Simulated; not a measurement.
Reactions of `C=N[SiH2]N1BC1`.

Computed with an electronic-structure code on PBE0-D4/def2-TZVP structures; ΔE is electronic, products minus reactants. CBS: MP2 limit from def2 TZ/QZ plus the TZ coupled-cluster correction, frozen cores. This one scheme is used for every species. DFT in def2-TZVPP. B3LYP here is the variant with VWN-RPA as its local correlation; programs differ in this. For Br, Ge outer-core shells are correlated without core-valence functions, which leaves a few kJ/mol of doubt a bond. Scalar relativity is left out up to krypton. One conformer a species, not always the lowest.

| reaction | CCSD/CBS(def2) (kJ/mol) | B3LYP-D4 (kJ/mol) | PBE0-D4 (kJ/mol) | HF/CBS(def2) (kJ/mol) | CCSD(T)/CBS(def2) (kJ/mol) |
| --- | --- | --- | --- | --- | --- |
| `C=N[SiH2]N1BC1` + `CCl` → `C=N[SiH2]Cl` + `CN1BC1` | -40 | -41 | -48 | -36 | -40 |
| `C=N[SiH2]N1BC1` + `CN[SiH3]` → `C=N[SiH2]N[SiH3]` + `CN1BC1` | -15 | -14 | -17 | -9 | -15 |
| `C=N[SiH2]N1BC1` + H₂S → `C=N[SiH2]S` + `B1CN1` | 22 | 22 | 12 | 30 | 21 |
| `C=N[SiH2]N1BC1` + `FCN[SiH3]` → `[SiH3]N1BC1` + `C=NC(F)N[SiH3]` | 70 | 69 | 64 | 72 | 69 |
| `C=N[SiH2]N1BC1` + H₂ → `[SiH3]N1BC1` + `C=N` | 22 | 28 | 24 | 9 | 27 |
| `C=N[SiH2]N1BC1` → `CB[Si]1(N)C=N1` | 65 | 67 | 52 | 91 | 61 |
| `C=N[SiH2]N1BC1` + CH₃NH₂ → `C=N[SiH2]NC` + `B1CN1` | 23 | 22 | 19 | 27 | 23 |
| `C=N[SiH2]N1BC1` + GeH₄ → `C=N[SiH2][GeH3]` + `B1CN1` | 70 | 69 | 57 | 88 | 69 |
| `C=N[SiH2]N1BC1` + CH₃SH → `C=N[SiH2]S` + `CN1BC1` | 22 | 19 | 11 | 30 | 21 |
| `C=N[SiH2]N1BC1` + HBr → `C=N[SiH2]Br` + `B1CN1` | -15 | -11 | -20 | -13 | -15 |

Largest T1 diagnostic: 0.018, for `CB[Si]1(N)C=N1`.

Wall-clock times of runs on species here (2 to 13 atoms): PBE0-D4/def2-TZVPP single point (22 runs), 0.05 to 5.5 s each on 2 to 4 threads, plus one NVIDIA H100 GPU for one of the runs; CCSD(T)/def2-TZVPP single point (22 runs), 0.1 s to 14 min each on 2 to 4 threads, plus one NVIDIA H100 GPU for one of the runs. They ran on various AMD EPYC, Arm Neoverse and Intel Xeon processors (where recorded). Some hosts and some GPUs were shared with other jobs. The program was a development build.
